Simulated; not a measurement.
Po, configuration [Hg] 6p3 6d1 (not the ground configuration). Method: scalar-relativistic Kohn-Sham, PBE, spin-unpolarised, spherical densities, point nucleus; computed with a radial shooting solver on a logarithmic mesh with Libxc functionals.

Radial electron density D(r) = 4 pi r^2 rho(r):

| r (bohr) | D(r) (e/bohr) |
|---|---|
| 0.002772 | 51.78 |
| 0.00391 | 73.40 |
| 0.005515 | 96.25 |
| 0.00778 | 113.6 |
| 0.01089 | 117.9 |
| 0.01536 | 109.5 |
| 0.02166 | 105.3 |
| 0.03056 | 127.1 |
| 0.0431 | 157.9 |
| 0.06031 | 149.3 |
| 0.08508 | 125.8 |
| 0.12 | 147.5 |
| 0.1693 | 129.4 |
| 0.2369 | 86.81 |
| 0.3341 | 103.1 |
| 0.4713 | 68.26 |
| 0.6648 | 32.40 |
| 0.9303 | 24.57 |
| 1.312 | 12.15 |
| 1.851 | 5.029 |
| 2.611 | 2.243 |
| 3.654 | 0.7303 |
| 5.154 | 0.1958 |
| 7.27 | 0.1129 |
| 10.26 | 0.07175 |
| 14.35 | 0.02185 |
| 20.24 | 0.002410 |

D(r) has 4 maxima, at r = 0.0101, 0.0478, 0.133, 0.340 bohr, and minima at 0.0198, 0.0851, 0.241 bohr, inside which lie 1.86, 10.92, 30.03 electrons.

Run time: the calculation behind this took 0.24 s of wall time on one thread (processor not recorded).
